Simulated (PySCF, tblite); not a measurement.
Compound: C6H13As.
SMILES: `C[C@@H]1C[AsH][C@@H](C)C1`

Jobs on this species (20 atoms, 82 electrons) with PySCF (density fitting) and tblite. Hardware of each: one thread of an Arm Neoverse N1, shared host. Other jobs ran on the host; a repeat could differ by tens of per cent or more.

| level and settings | work | basis functions | SCF cycles | wall time |
| --- | --- | --- | --- | --- |
| GFN2-xTB | L-BFGS relaxation | – | – | – |
| PBE0/def2-SVPD, IEF-PCM chloroform | 6 singlets by full TDDFT, polarisability | 262 | ? | ? |
| PBE0-D3(BJ)/def2-SVP, grid level 1 | geometry optimisation from a GFN2-xTB start shaken at random | 181 | 42 | 3.6 min |
| GFN2-xTB | Hessian by finite differences | – | – | – |
| PBE0/pcSseg-1, IEF-PCM chloroform | shieldings, ring-centre shieldings, charges and field gradients | 208 | 11 | 74 s |
| WP04/pcSseg-1 | shieldings, ring-centre shieldings | 208 | 12 | 71 s |
| PBE0/pcSseg-1 | shieldings, ring-centre shieldings, charges and field gradients, density and orbital grids written | 208 | 12 | 89 s |
| PBE0/def2-SVPD | 10 singlets by full TDDFT, 4 Tamm–Dancoff triplets, polarisability, dynamic polarisability, ΔSCF ions, density and orbital grids written | 262 | 11 | 4.8 min |

Fill in the missing figures.

- PBE0/def2-SVPD, IEF-PCM chloroform; 6 singlets by full TDDFT, polarisability: 2.0 min, 11 SCF cycles
